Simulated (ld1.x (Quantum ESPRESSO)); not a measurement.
Fm (Z = 100): excitation energies, all-electron against TM

ld1.x (Quantum ESPRESSO) 7.5 input, shortened:

```
&input
   title='Fm', zed=100., rel=2, dft='REVPBE', iswitch=3,
   config='[Rn] 5f12 6d0 7s2 7p0', rel_dist='average'
 /
 &inputp
   pseudotype=2, tm=.true., lloc=-1, rcloc=4.10,
   nlcc=.true.
 /
4
7S  1  0   2.00   0.00  4.30  4.30  0.0
7P  2  1   0.00   0.00  4.22  4.22  0.0
6D  3  2   0.00   0.00  4.48  4.48  0.0
5F  4  3  12.00   0.00  1.48  1.48  0.0
 &test
   configts(1)='5f12 6d0 7s2 7p0'
 /
```

Open shells are filled in proportion to 2j + 1 (rel_dist='average').

Energies are relative to the spin-unpolarised reference configuration 5f12 6d0 7s2 7p0; without spin polarisation the order of configurations can differ from experiment. Not all tests gave a result: 2 of 7 tests not solved or not reliable. Left out of the table: 5f12 6d0 7s0 7p0 (solver errors, printed error -180 meV); 5f10 6d0 7s0 7p0 (solver errors, printed error -7.5 eV).

| valence configuration | charge | ΔE all-electron (eV) | error AE − PS (meV) |
| --- | --- | --- | --- |
| 5f11 6d0 7s0 7p0 | +3 | 45.906 | -2229 |
| 5f12 6d1 7s0 7p0 | +1 | 9.992 | -26 |
| 5f13 6d0 7s0 7p0 | +1 | 6.435 | -756 |
| 5f12 6d0 7s0 7p2 | 0 | 6.802 | -133 |

**Question.** What are ΔE and the potential's error for 5f12 6d0 7s1 7p0?

**Answer.** ΔE = 6.651 eV all-electron; the error (AE − PS) is -22 meV.

Levels in the configuration 5f11 6d0 7s0 7p0:

```tsv
level	all-electron (eV)	pseudo (eV)
5f j=5/2	-35.611	-39.293
5f j=7/2	-33.527	-37.108
```

These tests converged, but a pseudo level misses the all-electron one widely, so the file describes the atom poorly there or has found another state: 5f11 6d0 7s0 7p0: 5f by 3.7 eV (a node warning on the way); 5f13 6d0 7s0 7p0: 5f by 1.2 eV.

Run time: the calculation behind this took 3.9 s on one thread (processor not recorded).
